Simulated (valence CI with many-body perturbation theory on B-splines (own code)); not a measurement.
## E1 transitions of Db C

Calculated by configuration interaction combined with many-body perturbation theory (CI+MBPT): four valence electrons over a frozen Dirac-Fock core [He], radial functions for each j: 11 s, 11 p, 10 d, 8 f, 5 g, 2 h, with the one-electron correlation potential Σ1, the two-electron term Σ2, the three-electron term Σ3, Breit, model QED; selected CI, second order for the rest (own B-spline code, finite nucleus).

No measured spectrum was set against this ion. As an estimate, large intervals hold to a few tenths of a per cent, small ones and those within an open d or f shell to about a per cent. Among the levels kept, up to 1400 cm⁻¹ of a level comes from second order outside the variational space, and about a tenth of that is noise between levels of different J, which matters for small intervals.

Lines 101 to 150 of 600 in falling wavelength, among levels below 37037 eV, chosen from the strongest by gf and those to the six lowest levels. Wavelengths and rates use the calculated energies. Electric multipoles are in the length gauge, E1 and E2 with the static RPA response of the core. Weak lines are less certain than strong ones. Lines between different terms over intervals too small for the method are left out, as are lines whose strength nearly cancels. The highest levels of a list are the least certain.

Levels are named by their leading jj configuration (3d3/2^4 stands for four electrons in 3d with j = 3/2), which in mixed levels can hold well under half, so a name can repeat and another be missing. Letters in brackets count levels of one name in rising energy.

| λ vac (nm) | Upper | Lower | A (s⁻¹) | S (a.u.) |
| --- | --- | --- | --- | --- |
| 0.5076 | (2s 2p1/2 2p3/2 3d5/2) J=1 [a] | (2p1/2^2 2p3/2 3s) J=1 | 1.28e+13 | 2.48e-03 |
| 0.5074 | (2s^2 2p3/2 3d3/2) J=2 | (2s^2 2p3/2 3p1/2) J=1 | 2.18e+13 | 7.04e-03 |
| 0.5071 | (2s^2 2p3/2 3d3/2) J=2 | (2s^2 2p3/2 3p1/2) J=2 | 2.16e+13 | 6.96e-03 |
| 0.5070 | (2p1/2^2 2p3/2 3d3/2) J=2 | (2p1/2^2 2p3/2 3p1/2) J=1 | 2.26e+13 | 7.26e-03 |
| 0.5070 | (2s 2p1/2^2 3d3/2) J=1 | (2s 2p1/2^2 3p1/2) J=0 | 3.01e+13 | 5.81e-03 |
| 0.5067 | (2s 2p1/2 2p3/2 3p3/2) J=2 [a] | (2s 2p1/2 2p3/2 3s) J=2 [b] | 1.35e+13 | 4.34e-03 |
| 0.5064 | (2p1/2^2 2p3/2 3d3/2) J=2 | (2p1/2^2 2p3/2 3p1/2) J=2 | 2.24e+13 | 7.18e-03 |
| 0.5057 | (2s 2p1/2^2 3d3/2) J=1 | (2s 2p1/2^2 3p1/2) J=1 | 1.54e+13 | 2.95e-03 |
| 0.5056 | (2s 2p1/2^2 3p3/2) J=1 | (2s 2p1/2^2 3s) J=0 | 4.16e+13 | 7.97e-03 |
| 0.5051 | (2s 2p1/2^2 3d3/2) J=2 | (2s 2p1/2^2 3p1/2) J=1 | 4.51e+13 | 1.43e-02 |
| 0.5051 | (2s^2 2p3/2 3d3/2) J=3 | (2s^2 2p3/2 3p1/2) J=2 | 4.43e+13 | 1.97e-02 |
| 0.5046 | (2s 2p1/2 2p3/2 3d3/2) J=2 [a] | (2s 2p1/2 2p3/2 3p1/2) J=2 [a] | 2.09e+13 | 6.62e-03 |
| 0.5044 | (2p1/2^2 2p3/2 3d3/2) J=3 | (2p1/2^2 2p3/2 3p1/2) J=2 | 4.57e+13 | 2.03e-02 |
| 0.5040 | (2s 2p1/2 2p3/2 3d5/2) J=3 [b] | (2p1/2^2 2p3/2 3s) J=2 | 2.34e+13 | 1.04e-02 |
| 0.5038 | (2s 2p1/2 2p3/2 3p3/2) J=1 [a] | (2s 2p1/2 2p3/2 3s) J=1 [a] | 4.89e+13 | 9.25e-03 |
| 0.5035 | (2s^2 2p3/2 3d3/2) J=1 | (2s^2 2p3/2 3p1/2) J=1 | 3.67e+13 | 6.94e-03 |
| 0.5034 | (2p1/2^2 2p3/2 3p3/2) J=1 | (2p1/2^2 2p3/2 3s) J=1 | 2.28e+13 | 4.32e-03 |
| 0.5032 | (2s^2 2p3/2 3d3/2) J=1 | (2s^2 2p3/2 3p1/2) J=2 | 7.62e+12 | 1.44e-03 |
| 0.5031 | (2p1/2^2 2p3/2 3d3/2) J=1 | (2p1/2^2 2p3/2 3p1/2) J=1 | 3.81e+13 | 7.19e-03 |
| 0.5030 | (2s 2p1/2 2p3/2 3d3/2) J=2 [c] | (2s 2p1/2 2p3/2 3p1/2) J=1 [b] | 3.17e+13 | 9.95e-03 |
| 0.5029 | (2s^2 2p1/2 3d3/2) J=2 | (2s^2 2p1/2 3p1/2) J=1 | 4.56e+13 | 1.43e-02 |
| 0.5027 | (2s 2p1/2 2p3/2 3d3/2) J=2 [c] | (2s 2p1/2 2p3/2 3p1/2) J=2 [c] | 1.23e+13 | 3.86e-03 |
| 0.5026 | (2s 2p1/2 2p3/2 3d3/2) J=3 [a] | (2s 2p1/2 2p3/2 3p1/2) J=2 [a] | 3.97e+13 | 1.74e-02 |
| 0.5026 | (2s 2p1/2 2p3/2 3d3/2) J=2 [a] | (2s 2p1/2 2p3/2 3p1/2) J=1 [a] | 2.25e+13 | 7.06e-03 |
| 0.5026 | (2s 2p1/2 2p3/2 3d3/2) J=1 [a] | (2s 2p1/2 2p3/2 3p1/2) J=2 [a] | 6.95e+12 | 1.31e-03 |
| 0.5025 | (2s 2p1/2 2p3/2 3d3/2) J=3 [c] | (2s 2p1/2 2p3/2 3p1/2) J=2 [c] | 4.45e+13 | 1.95e-02 |
| 0.5025 | (2p1/2^2 2p3/2 3d3/2) J=1 | (2p1/2^2 2p3/2 3p1/2) J=2 | 7.91e+12 | 1.49e-03 |
| 0.5015 | (2s 2p1/2 2p3/2 3p3/2) J=3 [c] | (2s 2p1/2 2p3/2 3s) J=2 [c] | 5.65e+13 | 2.46e-02 |
| 0.5014 | (2s 2p1/2 2p3/2 3p3/2) J=2 [c] | (2s 2p1/2 2p3/2 3s) J=1 [c] | 5.29e+13 | 1.65e-02 |
| 0.5014 | (2s 2p1/2 2p3/2 3d3/2) J=4 | (2s 2p1/2 2p3/2 3p1/2) J=3 | 4.59e+13 | 2.57e-02 |
| 0.5013 | (2s 2p1/2 2p3/2 3p3/2) J=2 [b] | (2s 2p1/2 2p3/2 3s) J=2 [b] | 3.38e+13 | 1.05e-02 |
| 0.5011 | (2p1/2^2 2p3/2 3p3/2) J=1 | (2p1/2^2 2p3/2 3s) J=2 | 5.83e+12 | 1.09e-03 |
| 0.5007 | (2s 2p1/2 2p3/2 3p3/2) J=2 [c] | (2s 2p1/2 2p3/2 3s) J=2 [c] | 8.11e+12 | 2.51e-03 |
| 0.5007 | (2s 2p1/2 2p3/2 3d3/2) J=1 [a] | (2s 2p1/2 2p3/2 3p1/2) J=1 [a] | 3.86e+13 | 7.17e-03 |
| 0.5005 | (2s^2 2p3/2 3d3/2) J=0 | (2s^2 2p3/2 3p1/2) J=1 | 4.51e+13 | 2.79e-03 |
| 0.5005 | (2s 2p1/2 2p3/2 3d5/2) J=2 [b] | (2p1/2^2 2p3/2 3s) J=2 | 2.40e+12 | 7.42e-04 |
| 0.5003 | (2s^2 2p3/2 3p3/2) J=1 | (2s^2 2p3/2 3s) J=1 | 5.40e+13 | 1.00e-02 |
| 0.5003 | (2s 2p1/2 2p3/2 3d3/2) J=1 [c] | (2s 2p1/2 2p3/2 3p1/2) J=0 | 3.08e+13 | 5.71e-03 |
| 0.5003 | (2p1/2^2 2p3/2 3p3/2) J=3 | (2p1/2^2 2p3/2 3s) J=2 | 3.77e+13 | 1.63e-02 |
| 0.5001 | (2p1/2^2 2p3/2 3d3/2) J=0 | (2p1/2^2 2p3/2 3p1/2) J=1 | 4.69e+13 | 2.89e-03 |
| 0.4999 | (2s 2p1/2 2p3/2 3d3/2) J=1 [c] | (2s 2p1/2 2p3/2 3p1/2) J=1 [b] | 8.71e+12 | 1.61e-03 |
| 0.4993 | (2s 2p1/2 2p3/2 3d3/2) J=3 [b] | (2s 2p1/2 2p3/2 3p1/2) J=3 | 2.14e+13 | 9.21e-03 |
| 0.4992 | (2s 2p1/2 2p3/2 3p3/2) J=2 [a] | (2s 2p1/2 2p3/2 3s) J=1 [a] | 2.47e+13 | 7.58e-03 |
| 0.4989 | (2s 2p1/2 2p3/2 3d3/2) J=0 [a] | (2s 2p1/2 2p3/2 3p1/2) J=1 [a] | 4.72e+13 | 2.89e-03 |
| 0.4980 | (2p1/2^2 2p3/2 3p3/2) J=2 | (2s 2p1/2^2 4p1/2) J=1 | 5.10e+12 | 1.56e-03 |
| 0.4979 | (2s 2p1/2 2p3/2 3p3/2) J=3 [b] | (2s 2p1/2 2p3/2 3s) J=2 [b] | 2.51e+13 | 1.07e-02 |
| 0.4977 | (2s^2 2p3/2 3p3/2) J=3 | (2s^2 2p3/2 3s) J=2 | 6.62e+13 | 2.82e-02 |
| 0.4975 | (2s 2p1/2 2p3/2 3p3/2) J=4 | (2s 2p1/2 2p3/2 3s) J=3 | 6.59e+13 | 3.61e-02 |
| 0.4972 | (2s^2 2p1/2 3d3/2) J=1 | (2s^2 2p1/2 3p1/2) J=1 | 1.63e+13 | 2.96e-03 |
| 0.4972 | (2s^2 2p3/2 3p3/2) J=1 | (2s^2 2p3/2 3s) J=2 | 1.12e+13 | 2.04e-03 |

Cost: the calculation behind this took 2.8 min on one thread of Arm Neoverse N1. The host was shared with other jobs, which can slow a run.
